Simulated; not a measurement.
H$_{5}$B$_{3}$N$_{3}$, charge -1, singlet, at a GFN2-xTB geometry (a state made from the parent by changing its charge) (a gas-phase anion, which may not be bound at this level); CCSD/def2-SVP.

The input:
Input:
```yaml
crystal:
  periodic: [false, false, false]
  atoms:
    - {symbol: B, position_ang: [-0.90282042, 1.08164098, 0.28505070]}
    - {symbol: N, position_ang: [-1.49487242, -0.14062443, 0.03058787]}
    - {symbol: B, position_ang: [-0.69616374, -1.23205932, -0.25233251]}
    - {symbol: N, position_ang: [0.76741479, -1.10795947, -0.28538343]}
    - {symbol: B, position_ang: [1.38682116, 0.13045991, -0.02837694]}
    - {symbol: N, position_ang: [0.55835230, 1.23267596, 0.25825577]}
    - {symbol: H, position_ang: [-1.52290935, 2.09006731, 0.54150788]}
    - {symbol: H, position_ang: [-1.12727750, -2.33937354, -0.48728013]}
    - {symbol: H, position_ang: [1.33487180, -1.92061508, -0.49489597]}
    - {symbol: H, position_ang: [2.58747553, 0.24340690, -0.05294456]}
    - {symbol: H, position_ang: [0.97239181, 2.13766211, 0.44768506]}
basis:
  gaussian:
    orbitals: def2-SVP
    fitting: {mean_field: cc-pVTZ-JKFIT, correlation: cc-pVTZ-RIFIT}
total_charge: -1
magnetization: {spin_polarized: false}
correlation: {method: ccsd}
```

What the program printed (banner, timings and long lists left out):

```
Functional definition: HF
624 factors; integrals over basis functions are off by at most 1.3e-1 eV
636 factors; integrals over basis functions are off by at most 2.5e-2 eV
mean field evaluation 1: about -6536.1376 eV, gradient 3.8e1 eV
mean field evaluation 2: about -6539.1808 eV, gradient 2.0e1 eV
mean field evaluation 4: about -6540.1331 eV, gradient 1.1e0 eV
mean field evaluation 8: about -6540.1374 eV, gradient 1.2e-6 eV
mean field -6540.13738193 eV, -240.3456157217 hartree, gradient 1.2e-6 eV, S^2 0.000000; 0 other end points of the search recorded, 0 dependent functions left out
6 core orbitals not correlated
reference -6540.13738193 eV, -240.3456157217 hartree; 15, 15 occupied and 88, 88 virtual orbitals, 636 factors
second order -20.41475362 eV of doubles, -0.00000000 eV of singles
cycle   1  -20.83257852 eV  change   -4.2e-1 eV  update   1.2e-1
cycle   2  -21.39948960 eV  change   -5.7e-1 eV  update   3.4e-2
cycle   3  -21.53959083 eV  change   -1.4e-1 eV  update   2.1e-2
cycle   4  -21.53169550 eV  change    7.9e-3 eV  update   6.7e-3
cycle   5  -21.52718219 eV  change    4.5e-3 eV  update   3.4e-3
cycle   6  -21.52827998 eV  change   -1.1e-3 eV  update   1.0e-3
cycle   7  -21.52806594 eV  change    2.1e-4 eV  update   3.3e-4
cycle   8  -21.52796395 eV  change    1.0e-4 eV  update   1.2e-4
cycle   9  -21.52798530 eV  change   -2.1e-5 eV  update   3.5e-5
Total energy: -6561.66536723 eV, -241.1367545892 hartree
```
